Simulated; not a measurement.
C₆H₁₀Zr⁻, that is Zr(C5H4Me)H3 with one electron more. Total charge -1; doublet. Geometry PBE-D4/def2-SVP, that of the neutral singlet; atoms count from 1.

| atom | x (Å) | y (Å) | z (Å) |
| --- | --- | --- | --- |
| Zr1 | 1.115 | 0.762 | -0.988 |
| C2 | -0.819 | -0.220 | 0.236 |
| C3 | -2.212 | 0.033 | -0.257 |
| C4 | 0.031 | -1.307 | -0.145 |
| C5 | 1.272 | -1.167 | 0.548 |
| C6 | 1.195 | -0.002 | 1.364 |
| C7 | -0.092 | 0.584 | 1.170 |
| H8 | -2.455 | 1.113 | -0.247 |
| H9 | -2.951 | -0.484 | 0.393 |
| H10 | -2.355 | -0.349 | -1.287 |
| H11 | -0.233 | -2.107 | -0.846 |
| H12 | 2.147 | -1.821 | 0.445 |
| H13 | 1.997 | 0.387 | 2.003 |
| H14 | -0.468 | 1.496 | 1.650 |
| H15 | 0.205 | 2.394 | -0.840 |
| H16 | 0.663 | -0.215 | -2.522 |
| H17 | 2.959 | 0.903 | -0.676 |

In the def2 sets Zr takes a core potential; there is no spin–orbit coupling. The highest occupied level of the charge -1 doublet lies above zero (up to 1.26 eV). By energy differences its removal costs 0.22 eV (vertical, to the charge 0 singlet, at PBE0-D4/def2-TZVPD); a positive level beside a positive removal energy at the same level points to self-interaction error.

Problem. Estimate the Mulliken populations from the PBE0/def2-TZVPD orbitals of the program.

Solution. 
```
atom  charge (e)  spin (α − β)  d electrons
 Zr1       -0.30          0.99         2.41
  C2        0.86          0.03            –
  C3       -1.33          0.01            –
  C4       -0.35         -0.06            –
  C5       -0.35          0.09            –
  C6       -0.24          0.05            –
  C7       -0.30         -0.08            –
  H8        0.22          0.00            –
  H9        0.24          0.00            –
 H10        0.23          0.00            –
 H11        0.24          0.01            –
 H12        0.15         -0.02            –
 H13        0.19         -0.01            –
 H14        0.17          0.02            –
 H15       -0.16          0.00            –
 H16       -0.14         -0.01            –
 H17       -0.11         -0.02            –
```
Mulliken values and Mayer orders depend strongly on the basis. With diffuse functions, as here, like atoms can get unlike values, and bond orders can come out too low or too high.

Problem. Where does the spin sit?

Solution. Summed by element: Zr 0.99, C 0.04, H -0.02, of 1 unpaired in all. Largest on single atoms: Zr1 0.99, C5 0.09, C7 -0.08.

Problem. And the Mayer bond orders between bonded heavy atoms (over 0.3)?

Solution. Zr1–C5 0.37 (2.47 Å); C2–C3 0.94 (1.50 Å); C2–C4 0.81 (1.43 Å); C2–C7 0.87 (1.43 Å); C4–C5 0.93 (1.43 Å); C5–C6 1.13 (1.42 Å); C6–C7 0.99 (1.43 Å).
